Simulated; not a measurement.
Reactions of C₃H₈OSi (`C=C[SiH](C)O`).

Calculated with an electronic-structure code (gas phase, PBE0-D4/def2-TZVP geometries, no zero-point term in ΔE). CBS: MP2 limit from def2 TZ/QZ plus the TZ coupled-cluster correction, frozen cores. This one scheme is used for every species. DFT in def2-TZVPP. Each species was taken in one conformer, which may not be the lowest.

```tsv
reaction	PBE-D4 (kJ/mol)	ωB97M-V (kJ/mol)	r2SCAN-D4 (kJ/mol)	MP2/CBS(def2) (kJ/mol)	CCSD(T)/CBS(def2) (kJ/mol)
`C=C[SiH](C)O` + PH₃ → `C[SiH](O)P` + ethylene	-24	-14	-19	-17	-17
`C=C[SiH](C)O` + `CO[SiH](C)O` → `C=C[Si@@H](O)O[Si@@H](C)O` + ethane	-172	-184	-184	-192	-188
`C=C[SiH](C)O` + silanol → `C[SiH](O)O[SiH3]` + ethylene	-118	-131	-130	-131	-132
`C=C[SiH](C)O` + `O[SiH2]S` → `C=C[SiH](O)S[SiH2]O` + CH₄	-89	-84	-88	-93	-85
`C=C[SiH](C)O` + `O[SiH](O)O` → `C[SiH](O)O[SiH](O)O` + ethylene	-122	-136	-135	-134	-136
`C=C[SiH](C)O` + `OB[SiH](O)F` → `C=C[Si@@H](O)[Si@@H](O)F` + `CBO`	-27	-17	-24	-17	-17
`C=C[SiH](C)O` + `CBF` → `CB(C)F` + `C=C[SiH2]O`	-7	-6	-7	-2	-4
`C=C[SiH](C)O` + `O[SiH2]F` → `C[Si@H](O)[Si@H](O)F` + ethylene	6	24	18	31	23
`C=C[SiH](C)O` + `C[SiH](S)O[SiH3]` → `C=C[SiH](C)O[SiH3]` + `C[SiH](O)S`	-5	-5	-5	-5	-5
`C=C[SiH](C)O` + `F[Si](F)(F)S` → `C=CS[Si](F)(F)F` + `C[SiH2]O`	43	50	47	47	49
```

Largest T1 diagnostic: 0.013, for `OB[SiH](O)F`.

Wall times of runs on species here: PBE0-D4/def2-TZVP vibrational analysis (19 runs), 1.7 s to 7.6 min each. They ran on 2 to 4 threads of various AMD EPYC and Arm Neoverse processors (where recorded), plus one NVIDIA H100 GPU for 2 of the runs. Some shared hosts and GPUs; development build.
